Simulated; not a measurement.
## Nudged elastic band run: FH₉OSiW

Input file:

```yaml
crystal:
  periodic: [false, false, false]
  atoms:
    - { symbol: W, position_ang: [0.644011, 0.323577, -0.023729] }
    - { symbol: H, position_ang: [0.370453, 0.496553, 1.726703] }
    - { symbol: F, position_ang: [0.401737, 1.366319, -1.604767] }
    - { symbol: H, position_ang: [-0.899915, 0.208257, 0.613392] }
    - { symbol: H, position_ang: [0.349536, -1.116162, 0.842853] }
    - { symbol: H, position_ang: [1.250932, -1.083543, -0.67149] }
    - { symbol: H, position_ang: [-0.422219, -0.783536, -0.668649] }
    - { symbol: O, position_ang: [2.279064, 2.006243, 0.729471] }
    - { symbol: Si, position_ang: [2.006029, 0.912591, 2.019504] }
    - { symbol: H, position_ang: [2.035224, -0.383515, 0.737522] }
    - { symbol: H, position_ang: [3.202694, 0.188578, 2.529624] }
    - { symbol: H, position_ang: [1.526873, 1.740956, 3.17537] }
    - { symbol: H, position_ang: [2.145079, 2.952183, 0.865396] }
basis:
  gaussian: { orbitals: def2-SVP }
hamiltonian:
  xc: pbe0
neb:
  order_check: false
  images: 9
  f_tol: 0.03
  max_iterations: 60
  final_atoms:
    - { symbol: W, position_ang: [0.10035571, -0.14578308, 0.02941706] }
    - { symbol: H, position_ang: [3.36949642, 0.99789975, -0.60234626] }
    - { symbol: F, position_ang: [-0.28650225, 1.3769175, -1.09312348] }
    - { symbol: H, position_ang: [-0.7109515, -1.58215771, 0.40195123] }
    - { symbol: H, position_ang: [0.8429793, -1.64689249, -0.19088198] }
    - { symbol: H, position_ang: [1.12002434, -0.3096408, -1.30062944] }
    - { symbol: H, position_ang: [-1.5760564, -0.11255328, -0.05168231] }
    - { symbol: O, position_ang: [0.79441152, 0.48067158, 1.59640129] }
    - { symbol: Si, position_ang: [1.67010782, 1.4677958, 2.66299531] }
    - { symbol: H, position_ang: [1.72117154, 2.83668962, 2.08433418] }
    - { symbol: H, position_ang: [0.94643801, 1.45556193, 3.9610874] }
    - { symbol: H, position_ang: [3.03396009, 0.89230023, 2.80811784] }
    - { symbol: H, position_ang: [3.86406341, 1.11769195, -0.03444085] }
  initial_path:
    images:
      - { positions_ang: [[0.644011, 0.323577, -0.023729], [0.370453, 0.496553, 1.726703], [0.401737, 1.366319, -1.604767], [-0.899915, 0.208257, 0.613392], [0.349536, -1.116162, 0.842853], [1.250932, -1.083543, -0.67149], [-0.422219, -0.783536, -0.668649], [2.279064, 2.006243, 0.729471], [2.006029, 0.912591, 2.019504], [2.035224, -0.383515, 0.737522], [3.202694, 0.188578, 2.529624], [1.526873, 1.740956, 3.17537], [2.145079, 2.952183, 0.865396]] }
      - { positions_ang: [[0.53649787, 0.22835333, -0.02506587], [0.34531334, 0.31138834, 1.78463002], [0.70134429, 1.15262229, -1.30195458], [-0.77994936, 0.46656332, 0.53480553], [-0.03254422, -1.00718361, 0.67941069], [1.10334111, -1.22780867, -0.59344928], [-0.33947087, -0.61134927, -0.88113835], [2.06688925, 1.92191085, 0.75230662], [2.14166531, 1.02596499, 1.94707946], [2.29079284, -0.26784147, 0.86294604], [3.27462916, 0.66308396, 2.26792054], [1.7120778, 1.71097519, 3.15921529], [1.8689115, 2.46182175, 1.0844939]] }
      - { positions_ang: [[0.42898474, 0.13312965, -0.02640275], [0.32017368, 0.12622368, 1.84255704], [1.00095158, 0.93892557, -0.99914216], [-0.65998373, 0.72486964, 0.45621905], [-0.41462444, -0.89820523, 0.51596838], [0.95575021, -1.37207433, -0.51540855], [-0.25672275, -0.43916254, -1.0936277], [1.85471451, 1.8375787, 0.77514223], [2.27730161, 1.13933899, 1.87465491], [2.54636167, -0.15216793, 0.98837008], [3.34656432, 1.13758993, 2.00621707], [1.89728259, 1.68099438, 3.14306058], [1.59274399, 1.9714605, 1.30359181]] }
      - { positions_ang: [[0.32147161, 0.03790598, -0.02773962], [0.29503403, -0.05894097, 1.90048407], [1.30055887, 0.72522886, -0.69632974], [-0.54001809, 0.98317596, 0.37763258], [-0.79670466, -0.78922684, 0.35252607], [0.80815932, -1.51634, -0.43736783], [-0.17397462, -0.26697581, -1.30611706], [1.64253976, 1.75324655, 0.79797785], [2.41293792, 1.25271298, 1.80223037], [2.80193051, -0.0364944, 1.11379411], [3.41849948, 1.61209589, 1.74451361], [2.08248739, 1.65101356, 3.12690587], [1.31657649, 1.48109924, 1.52268971]] }
      - { positions_ang: [[0.21395848, -0.05731769, -0.0290765], [0.26989437, -0.24410563, 1.95841109], [1.60016616, 0.51153215, -0.39351732], [-0.42005246, 1.24148228, 0.29904611], [-1.17878488, -0.68024845, 0.18908376], [0.66056842, -1.66060567, -0.3593271], [-0.09122649, -0.09478908, -1.51860641], [1.43036501, 1.66891439, 0.82081347], [2.54857422, 1.36608697, 1.72980582], [3.05749934, 0.07917913, 1.23921815], [3.49043464, 2.08660186, 1.48281015], [2.26769218, 1.62103275, 3.11075116], [1.04040899, 0.99073799, 1.74178762]] }
      - { positions_ang: [[0.10644535, -0.15254137, -0.03041337], [0.24475471, -0.42927029, 2.01633811], [1.89977345, 0.29783544, -0.0907049], [-0.30008682, 1.4997886, 0.22045964], [-1.56086509, -0.57127007, 0.02564145], [0.51297753, -1.80487133, -0.28128638], [-0.00847836, 0.07739764, -1.73109576], [1.21819026, 1.58458224, 0.84364908], [2.68421053, 1.47946097, 1.65738128], [3.31306818, 0.19485266, 1.36464219], [3.5623698, 2.56110782, 1.22110669], [2.45289698, 1.59105194, 3.09459645], [0.76424148, 0.50037674, 1.96088552]] }
      - { positions_ang: [[0.10522742, -0.15118971, -0.01844729], [0.86970305, -0.14383628, 1.49260124], [1.46251831, 0.51365185, -0.29118861], [-0.38225976, 0.88339934, 0.25675795], [-1.08009621, -0.78639455, -0.01766323], [0.63438689, -1.50582523, -0.48515499], [-0.32199397, 0.03940746, -1.39521307], [1.13343451, 1.36380011, 0.99419952], [2.48138999, 1.47712793, 1.85850409], [2.99468885, 0.72322006, 1.50858059], [3.03918344, 2.33999864, 1.76910283], [2.5691096, 1.4513016, 3.03730073], [1.38420587, 0.62383978, 1.56182025]] }
      - { positions_ang: [[0.10400949, -0.14983805, -0.0064812], [1.49465139, 0.14159772, 0.96886436], [1.02526317, 0.72946826, -0.49167233], [-0.46443269, 0.26701008, 0.29305627], [-0.59932733, -1.00151904, -0.06096792], [0.75579625, -1.20677912, -0.6890236], [-0.63550958, 0.00141727, -1.05933038], [1.04867877, 1.14301798, 1.14474996], [2.27856944, 1.4747949, 2.05962689], [2.67630952, 1.25158745, 1.65251899], [2.51599708, 2.11888947, 2.31709897], [2.68532222, 1.31155126, 2.98000501], [2.00417025, 0.74730282, 1.16275498]] }
      - { positions_ang: [[0.10279156, -0.14848639, 0.00548489], [2.11959974, 0.42703173, 0.44512749], [0.58800803, 0.94528468, -0.69215605], [-0.54660563, -0.34937919, 0.32935459], [-0.11855846, -1.21664352, -0.1042726], [0.87720561, -0.90773302, -0.89289222], [-0.94902519, -0.03657291, -0.72344769], [0.96392302, 0.92223584, 1.29530041], [2.0757489, 1.47246187, 2.2607497], [2.3579302, 1.77995484, 1.79645739], [1.99281073, 1.89778029, 2.86509511], [2.80153485, 1.17180092, 2.92270928], [2.62413464, 0.87076587, 0.7636897]] }
      - { positions_ang: [[0.10157364, -0.14713473, 0.01745097], [2.74454808, 0.71246574, -0.07860938], [0.15075289, 1.16110109, -0.89263977], [-0.62877857, -0.96576845, 0.36565291], [0.36221042, -1.43176801, -0.14757729], [0.99861498, -0.60868691, -1.09676083], [-1.26254079, -0.0745631, -0.387565], [0.87916727, 0.70145371, 1.44585085], [1.87292836, 1.47012884, 2.46187251], [2.03955087, 2.30832223, 1.94039579], [1.46962437, 1.67667111, 3.41309126], [2.91774747, 1.03205058, 2.86541356], [3.24409902, 0.99422891, 0.36462443]] }
      - { positions_ang: [[0.10035571, -0.14578308, 0.02941706], [3.36949642, 0.99789975, -0.60234626], [-0.28650225, 1.3769175, -1.09312348], [-0.7109515, -1.58215771, 0.40195123], [0.8429793, -1.64689249, -0.19088198], [1.12002434, -0.3096408, -1.30062944], [-1.5760564, -0.11255328, -0.05168231], [0.79441152, 0.48067158, 1.59640129], [1.67010782, 1.4677958, 2.66299531], [1.72117154, 2.83668962, 2.08433418], [0.94643801, 1.45556193, 3.9610874], [3.03396009, 0.89230023, 2.80811784], [3.86406341, 1.11769195, -0.03444085]] }
```

Launched with:

```bash
$ dft run input.yaml --threads 4 --pin off --max-ram 5120MiB --backend cpu --events-out ev --progress --plain --runs-dir out
```

Output, in part (warnings, iteration lines):

```
NEB end point (image 0): max|allowed force component| = 1.657e-2 eV/Å (the criterion of neb.relax_end_points is 1.000e-2)
WARN: NEB end point (image 10): max|allowed force component| = 3.121e-2 eV/Å (the criterion of neb.relax_end_points is 1.000e-2). That is over neb.f_tol: it is no minimum, so the barrier can be far off. Relax it first
NEB iter   1: max|band force component| = 1.516e2 eV/Å  barrier→ = 137.8941 eV  barrier← = 137.8163 eV  Δτ_max = 0.2000 Å  (448 SCF iters)
NEB iter   2: max|band force component| = 6.687e1 eV/Å  barrier→ = 66.8075 eV  barrier← = 66.7297 eV  Δτ_max = 0.2000 Å  (395 SCF iters)
NEB iter   3: max|band force component| = 3.616e1 eV/Å  barrier→ = 36.6649 eV  barrier← = 36.5870 eV  Δτ_max = 0.2000 Å  (365 SCF iters)
NEB iter   4: max|band force component| = 1.562e1 eV/Å  barrier→ = 16.8584 eV  barrier← = 16.7806 eV  Δτ_max = 0.2000 Å  (359 SCF iters)
NEB iter   5: max|band force component| = 6.038e0 eV/Å  barrier→ = 7.9417 eV  barrier← = 7.8638 eV  Δτ_max = 0.2000 Å  (335 SCF iters)
NEB iter   6: max|band force component| = 4.881e0 eV/Å  barrier→ = 4.2365 eV  barrier← = 4.1587 eV  Δτ_max = 0.2000 Å  (339 SCF iters)
NEB iter   7: max|band force component| = 2.677e0 eV/Å  barrier→ = 2.7650 eV  barrier← = 2.6872 eV  Δτ_max = 0.2000 Å  (342 SCF iters)
NEB iter   8: max|band force component| = 2.583e0 eV/Å  barrier→ = 2.0941 eV  barrier← = 2.0162 eV  Δτ_max = 0.2000 Å  (337 SCF iters)
NEB iter   9: max|band force component| = 2.459e0 eV/Å  barrier→ = 1.7771 eV  barrier← = 1.6993 eV  Δτ_max = 0.2000 Å  (331 SCF iters)
NEB iter  10: max|band force component| = 1.410e0 eV/Å  barrier→ = 1.6422 eV  barrier← = 1.5644 eV  Δτ_max = 0.2000 Å  (315 SCF iters)
NEB iter  11: max|band force component| = 1.660e0 eV/Å  barrier→ = 1.5193 eV  barrier← = 1.4415 eV  Δτ_max = 0.2000 Å  (329 SCF iters)
NEB iter  12: max|band force component| = 1.787e0 eV/Å  barrier→ = 1.3364 eV  barrier← = 1.2585 eV  Δτ_max = 0.2000 Å  (316 SCF iters)
NEB iter  13: max|band force component| = 1.958e0 eV/Å  barrier→ = 1.3811 eV  barrier← = 1.3033 eV  Δτ_max = 0.2000 Å  (322 SCF iters)
NEB iter  14: max|band force component| = 1.800e0 eV/Å  barrier→ = 1.3664 eV  barrier← = 1.2886 eV  Δτ_max = 0.2000 Å  (315 SCF iters)
NEB iter  15: max|band force component| = 1.619e0 eV/Å  barrier→ = 1.2381 eV  barrier← = 1.1603 eV  Δτ_max = 0.2000 Å  (318 SCF iters)
NEB iter  16: max|band force component| = 1.650e0 eV/Å  barrier→ = 1.2067 eV  barrier← = 1.1289 eV  Δτ_max = 0.2000 Å  (327 SCF iters)
NEB iter  17: max|band force component| = 1.373e0 eV/Å  barrier→ = 0.9933 eV  barrier← = 0.9154 eV  Δτ_max = 0.2000 Å  (315 SCF iters)
NEB iter  18: max|band force component| = 1.208e0 eV/Å  barrier→ = 0.9071 eV  barrier← = 0.8292 eV  Δτ_max = 0.2000 Å  (317 SCF iters)
NEB iter  19: max|band force component| = 1.397e0 eV/Å  barrier→ = 1.0593 eV  barrier← = 0.9815 eV  Δτ_max = 0.2000 Å  (304 SCF iters)
NEB iter  20: max|band force component| = 1.203e0 eV/Å  barrier→ = 0.9722 eV  barrier← = 0.8943 eV  Δτ_max = 0.1988 Å  (313 SCF iters)
NEB iter  21: max|band force component| = 9.860e-1 eV/Å  barrier→ = 0.7347 eV  barrier← = 0.6569 eV  Δτ_max = 0.2000 Å  (304 SCF iters)
NEB iter  22: max|band force component| = 5.882e-1 eV/Å  barrier→ = 0.6836 eV  barrier← = 0.6058 eV  Δτ_max = 0.2000 Å  (317 SCF iters)
NEB iter  23: max|band force component| = 6.932e-1 eV/Å  barrier→ = 0.6962 eV  barrier← = 0.6183 eV  Δτ_max = 0.1001 Å  (305 SCF iters)
NEB iter  24: max|band force component| = 4.876e-1 eV/Å  barrier→ = 0.6740 eV  barrier← = 0.5962 eV  CI = image 1  Δτ_max = 0.1006 Å  (302 SCF iters)
NEB iter  25: max|band force component| = 3.284e-1 eV/Å  barrier→ = 0.7550 eV  barrier← = 0.6772 eV  CI = image 1  Δτ_max = 0.1035 Å  (304 SCF iters)
NEB iter  26: max|band force component| = 4.804e-1 eV/Å  barrier→ = 0.8100 eV  barrier← = 0.7322 eV  CI = image 1  Δτ_max = 0.1008 Å  (297 SCF iters)
NEB iter  27: max|band force component| = 8.139e-1 eV/Å  barrier→ = 0.8646 eV  barrier← = 0.7868 eV  CI = image 1  Δτ_max = 0.1010 Å  (301 SCF iters)
NEB iter  28: max|band force component| = 9.377e-1 eV/Å  barrier→ = 0.8964 eV  barrier← = 0.8186 eV  CI = image 1  Δτ_max = 0.1012 Å  (304 SCF iters)
NEB iter  29: max|band force component| = 1.001e0 eV/Å  barrier→ = 0.8929 eV  barrier← = 0.8151 eV  CI = image 1  Δτ_max = 0.2000 Å  (304 SCF iters)
NEB iter  30: max|band force component| = 1.093e0 eV/Å  barrier→ = 0.8992 eV  barrier← = 0.8214 eV  CI = image 1  Δτ_max = 0.2000 Å  (320 SCF iters)
NEB iter  31: max|band force component| = 1.068e0 eV/Å  barrier→ = 0.9743 eV  barrier← = 0.8964 eV  CI = image 1  Δτ_max = 0.2000 Å  (307 SCF iters)
NEB iter  32: max|band force component| = 1.621e0 eV/Å  barrier→ = 0.9626 eV  barrier← = 0.8848 eV  CI = image 6  Δτ_max = 0.2000 Å  (309 SCF iters)
NEB iter  33: max|band force component| = 9.783e-1 eV/Å  barrier→ = 0.9310 eV  barrier← = 0.8532 eV  CI = image 1  Δτ_max = 0.1007 Å  (310 SCF iters)
NEB iter  34: max|band force component| = 4.993e-1 eV/Å  barrier→ = 0.9096 eV  barrier← = 0.8318 eV  CI = image 1  Δτ_max = 0.2000 Å  (303 SCF iters)
NEB iter  35: max|band force component| = 8.967e-1 eV/Å  barrier→ = 0.8557 eV  barrier← = 0.7779 eV  CI = image 1  Δτ_max = 0.1013 Å  (301 SCF iters)
NEB iter  36: max|band force component| = 7.294e-1 eV/Å  barrier→ = 0.8213 eV  barrier← = 0.7435 eV  CI = image 1  Δτ_max = 0.1014 Å  (301 SCF iters)
NEB iter  37: max|band force component| = 6.738e-1 eV/Å  barrier→ = 0.7853 eV  barrier← = 0.7074 eV  CI = image 1  Δτ_max = 0.1006 Å  (297 SCF iters)
NEB iter  38: max|band force component| = 6.799e-1 eV/Å  barrier→ = 0.7460 eV  barrier← = 0.6682 eV  CI = image 1  Δτ_max = 0.1001 Å  (296 SCF iters)
NEB iter  39: max|band force component| = 5.127e-1 eV/Å  barrier→ = 0.7037 eV  barrier← = 0.6259 eV  CI = image 1  Δτ_max = 0.1014 Å  (295 SCF iters)
NEB iter  40: max|band force component| = 5.669e-1 eV/Å  barrier→ = 0.6587 eV  barrier← = 0.5809 eV  CI = image 1  Δτ_max = 0.1019 Å  (299 SCF iters)
NEB iter  41: max|band force component| = 6.937e-1 eV/Å  barrier→ = 0.6083 eV  barrier← = 0.5305 eV  CI = image 1  Δτ_max = 0.1026 Å  (301 SCF iters)
NEB iter  42: max|band force component| = 1.967e0 eV/Å  barrier→ = 0.6607 eV  barrier← = 0.5829 eV  CI = image 6  Δτ_max = 0.1003 Å  (293 SCF iters)
NEB iter  43: max|band force component| = 1.672e0 eV/Å  barrier→ = 0.6033 eV  barrier← = 0.5254 eV  CI = image 6  Δτ_max = 0.2000 Å  (298 SCF iters)
NEB iter  44: max|band force component| = 6.436e-1 eV/Å  barrier→ = 0.5690 eV  barrier← = 0.4911 eV  CI = image 1  Δτ_max = 0.2000 Å  (300 SCF iters)
NEB iter  45: max|band force component| = 1.228e0 eV/Å  barrier→ = 0.5882 eV  barrier← = 0.5104 eV  CI = image 6  Δτ_max = 0.1010 Å  (306 SCF iters)
NEB iter  46: max|band force component| = 1.044e0 eV/Å  barrier→ = 0.5587 eV  barrier← = 0.4809 eV  CI = image 3  Δτ_max = 0.2000 Å  (289 SCF iters)
NEB iter  47: max|band force component| = 1.626e0 eV/Å  barrier→ = 0.6066 eV  barrier← = 0.5287 eV  CI = image 6  Δτ_max = 0.1016 Å  (311 SCF iters)
NEB iter  48: max|band force component| = 8.493e-1 eV/Å  barrier→ = 0.5340 eV  barrier← = 0.4562 eV  CI = image 3  Δτ_max = 0.2000 Å  (307 SCF iters)
NEB iter  49: max|band force component| = 1.224e0 eV/Å  barrier→ = 0.6410 eV  barrier← = 0.5632 eV  CI = image 6  Δτ_max = 0.1006 Å  (294 SCF iters)
NEB iter  50: max|band force component| = 1.290e0 eV/Å  barrier→ = 0.5695 eV  barrier← = 0.4917 eV  CI = image 6  Δτ_max = 0.1981 Å  (296 SCF iters)
NEB iter  51: max|band force component| = 1.286e0 eV/Å  barrier→ = 0.6681 eV  barrier← = 0.5903 eV  CI = image 3  Δτ_max = 0.2000 Å  (299 SCF iters)
NEB iter  52: max|band force component| = 1.371e0 eV/Å  barrier→ = 0.7312 eV  barrier← = 0.6534 eV  CI = image 6  Δτ_max = 0.2000 Å  (305 SCF iters)
NEB iter  53: max|band force component| = 2.092e0 eV/Å  barrier→ = 0.6318 eV  barrier← = 0.5540 eV  CI = image 3  Δτ_max = 0.2000 Å  (301 SCF iters)
NEB iter  54: max|band force component| = 1.989e0 eV/Å  barrier→ = 0.8891 eV  barrier← = 0.8112 eV  CI = image 6  Δτ_max = 0.2000 Å  (302 SCF iters)
NEB iter  55: max|band force component| = 2.494e0 eV/Å  barrier→ = 0.6973 eV  barrier← = 0.6195 eV  CI = image 3  Δτ_max = 0.2000 Å  (304 SCF iters)
NEB iter  56: max|band force component| = 2.262e0 eV/Å  barrier→ = 0.9577 eV  barrier← = 0.8799 eV  CI = image 6  Δτ_max = 0.2000 Å  (303 SCF iters)
NEB iter  57: max|band force component| = 2.864e0 eV/Å  barrier→ = 0.6232 eV  barrier← = 0.5453 eV  CI = image 4  Δτ_max = 0.1988 Å  (304 SCF iters)
NEB iter  58: max|band force component| = 2.480e0 eV/Å  barrier→ = 0.9531 eV  barrier← = 0.8753 eV  CI = image 6  Δτ_max = 0.2000 Å  (301 SCF iters)
NEB iter  59: max|band force component| = 3.058e0 eV/Å  barrier→ = 0.8528 eV  barrier← = 0.7750 eV  CI = image 4  Δτ_max = 0.1998 Å  (309 SCF iters)
NEB iter  60: max|band force component| = 2.140e0 eV/Å  barrier→ = 0.7617 eV  barrier← = 0.6839 eV  CI = image 6  Δτ_max = 0.1987 Å  (305 SCF iters)
Error: NEB band did not converge after 60 iterations: max|band force component| = 2.14e0 eV/Å (threshold 3.0e-2); raise `neb.max_iterations` in a new run, which can start from the last band evaluated (`neb.initial_path`, with `crystal.atoms` and `neb.final_atoms` set to its first and last images), …
```

The run ended unconverged. The band didn't meet its force threshold, so its energies are provisional: the largest band force was still 2.14 eV/Å, and over the last iterations the top moved between 0.76 and 0.95 eV. Neighbouring images lie up to 5.3 Å apart, so the band is torn or far too coarse. Inner images lie below an end point, which means an intermediate or an end that isn't the lowest structure nearby. The orbitals stay closed-shell, which can raise the energy where a bond breaks towards radicals; this wasn't checked here.

Final band (atoms are numbered from 1 in the order of the input):

| image | path coordinate (Å) | energy (kJ/mol) | W1–H2 (Å) | W1–Si9 (Å) | W1–H10 (Å) |
| --- | --- | --- | --- | --- | --- |
| 0 | 0.00 | 0.0 | 1.78 | 2.53 | 1.74 |
| 1 | 4.90 | 18.4 | 1.69 | 3.39 | 3.80 |
| 2 | 9.81 | 34.1 | 1.70 | 3.48 | 3.89 |
| 3 | 14.71 | 31.5 | 1.70 | 3.54 | 4.68 |
| 4 | 19.61 | 64.7 | 1.68 | 3.34 | 4.56 |
| 5 | 24.93 | -50.4 | 1.85 | 3.55 | 4.38 |
| 6 | 30.24 | 73.5 | 1.72 | 3.77 | 4.87 |
| 7 | 34.36 | -42.1 | 1.82 | 3.57 | 4.33 |
| 8 | 38.44 | -19.7 | 4.14 | 3.41 | 4.43 |
| 9 | 42.52 | -21.7 | 3.67 | 3.44 | 4.38 |
| 10 | 46.59 | 7.5 | 3.52 | 3.46 | 3.97 |

The run took 23 min on 4 threads of Arm Neoverse V2, with other jobs on the host, peak memory 0.31 GiB.
